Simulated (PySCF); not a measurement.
Relatives of 3-fluorotoluene: ionisation energy (adiabatic, 0 K with zero-point energy, eV)

Level of theory: ωB97X-D3(BJ)/ma-def2-TZVP single points in PySCF, grid level 2; every species was optimised with PBE0-D3(BJ)/def2-SVP. ωB97X-D3(BJ) is ωB97X-V with D3(BJ) in place of VV10. Zero-point energies come from unscaled PBE0-D3(BJ)/def2-SVP harmonic frequencies.

Starting point: 3-fluorotoluene, `Cc1cccc(F)c1` (C7H7F), 8.76.

| molecule | value | change |
| --- | --- | --- |
| `FCc1ccccc1` (C7H7F) | 8.94 | 0.18 |
| 4-fluorobenzaldehyde, `O=Cc1ccc(F)cc1` (C7H5FO) | 9.40 | 0.64 |
| 4-fluorobenzonitrile, `N#Cc1ccc(F)cc1` (C7H4FN) | 9.54 | 0.78 |
| `N#Cc1ccccc1F` (C7H4FN) | 9.63 | 0.87 |

Gas phase, one low conformer a species, no spin-orbit coupling; the best conformer of a species may have been missed, which can turn small differences round.

How does the value change on going from the starting point to `N#Cc1cccc(F)c1` (C7H4FN)?

It rises by 0.90 to 9.66.

Time and hardware: 6 timed runs behind this (inputs of 13 to 15 atoms) needed 26 to 41 min of wall time each (median 37 min), on one thread of various AMD EPYC, Arm Neoverse and Intel Xeon processors. The hosts were shared with other jobs.
